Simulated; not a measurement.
Values are calculated unless marked as measured or tabulated.
Lu3+, configuration [Xe] 4f14 (the NIST ground configuration).

Level of theory: scalar-relativistic Kohn-Sham, SCAN, spin-polarised, spherical densities, finite nucleus; meta-GGA in the generalised Kohn-Sham scheme; Fermi nuclear charge, rms radius 5.37 fm (a radial shooting solver on a logarithmic mesh with Libxc functionals).

Energy parts (hartree):
| part | energy |
|---|---|
| total | -14562.1681 |
| kinetic | 15908.3766 |
| electron-nucleus | -35815.3824 |
| Hartree | 5645.5743 |
| exchange-correlation | -300.7366 |

Orbitals (lengths in bohr, moments of r in powers of bohr; <r^-3> diverges for s and p1/2):
| orbital | occ. | eigenvalue (hartree) | <1/r> | <r^-3> | <r^2> |
|---|---|---|---|---|---|
| 1s | 2 | -2327.608 | 82.19 | - | 0.0005123 |
| 2s | 2 | -397.9469 | 19.20 | - | 0.007913 |
| 2p | 6 | -350.0786 | 17.56 | 16860 | 0.006494 |
| 3s | 2 | -91.33767 | 7.106 | - | 0.05155 |
| 3p | 6 | -76.87682 | 6.594 | 3705 | 0.05219 |
| 3d | 10 | -59.50061 | 6.233 | 482.9 | 0.04349 |
| 4s | 2 | -19.14764 | 2.996 | - | 0.2577 |
| 4p | 6 | -14.38147 | 2.733 | 840.2 | 0.2931 |
| 4d | 10 | -8.14622 | 2.419 | 92.92 | 0.3482 |
| 5s | 2 | -3.25933 | 1.137 | - | 1.527 |
| 5p | 6 | -2.14866 | 0.9510 | 108.5 | 2.119 |
| 4f | 14 | -1.33624 | 1.834 | 13.94 | 0.6687 |

The highest occupied level is 4f at -36.361 eV. Summed over all electrons, <r^2> = 31.79 bohr^2, which gives a Langevin (diamagnetic) susceptibility term of -25.2 x 10^-6 cm^3/mol. For comparison, the ionisation energy in NIST's Atomic Spectra Database is 45.25 eV (semi-empirical). In exact Kohn-Sham theory the highest level is minus the ionisation energy, but local and semilocal functionals leave it too shallow, through self-interaction and a potential that decays too fast; potentials with the right tail come closer.

Cost: the run behind this needed 0.24 s (wall time) on one thread (processor not recorded).
